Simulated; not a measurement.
Problem. Species: Mc I. Configuration: [Rn] 5f14 6d10 7s2 7p3 (a chosen configuration; the ground configuration is not known). Calculated with a radial shooting solver on a logarithmic mesh with Libxc functionals: scalar-relativistic Kohn-Sham, LDA (Slater exchange, Perdew-Wang correlation), spin-polarised, spherical densities, finite nucleus; open shells are filled with parallel spins first (spin-orbit coupling, left out, can overturn this in heavy ions); Fermi nuclear charge, rms radius 6.1 fm (estimated from 0.836 A^(1/3) + 0.57 fm). Some entries of the table are withheld. Estimate them.

orbital  occ.  eigenvalue (eV)  <1/r> (bohr^-1)  <r^2> (bohr^2)
1s up       1        -206702.6            201.0       0.0001277
1s down     1        -206702.5            201.0       0.0001277
2s up       1        -42662.55            47.43        0.001849
2s down     1        -42662.53            47.43        0.001849
2p up       3        -31413.37            32.56        0.001989
2p down     3        -31413.35            32.56        0.001989
3s up       1        -11514.87            16.75         0.01211
3s down     1        -11514.85            16.75         0.01211
3p up       3        -8526.121            12.76         0.01491
3p down     3        -8526.108            12.76         0.01491
3d up       5        -6811.739            11.41         0.01282
3d down     5        -6811.727            11.41         0.01282
4s up       1        -3338.051            7.302         0.05404
4s down     1        -3338.035            7.302         0.05404
4p up       3        -2372.208            5.819         0.06984
4p down     3        -2372.191            5.819         0.06984
4d up       5        -1721.268            5.187         0.07545
4d down     5        -1721.250            5.187         0.07545
4f up       7        -1130.381            4.817         0.06768
4f down     7        -1130.364            4.817         0.06768
5s up       1        -894.0409            3.476          0.2059
5s down     1        -894.0113            3.476          0.2059
5p up       3        -569.2144            2.800          0.2809
5p down     3        -569.1834            2.800          0.2809
5d up       5        -329.3833            2.395          0.3579
5d down     5        -329.3448            2.395          0.3579
6s up       1        -176.7642            1.606          0.8251
6s down     1        -176.6883            1.606          0.8251
5f up       7        -111.8753            1.973          0.4976
5f down     7        -111.8249            1.973          0.4975
6p up       3         -86.0036            1.231           1.295
6p down     3         -85.9137            1.232           1.293
6d up       5              (1)           0.8785           2.497
6d down     5              (2)           0.8858           2.443
7s up       1         -18.9626           0.6215           4.796
7s down     1         -18.0236           0.6314           4.669
7p up       3          -4.9120           0.3873           11.96
7p down     0          -3.5233           0.3816           12.88

Solution. 
(1) 6d up eigenvalue (eV): -21.8770
(2) 6d down eigenvalue (eV): -21.5371

Run time: the run behind this needed 0.48 s (wall time) on one thread (processor not recorded).
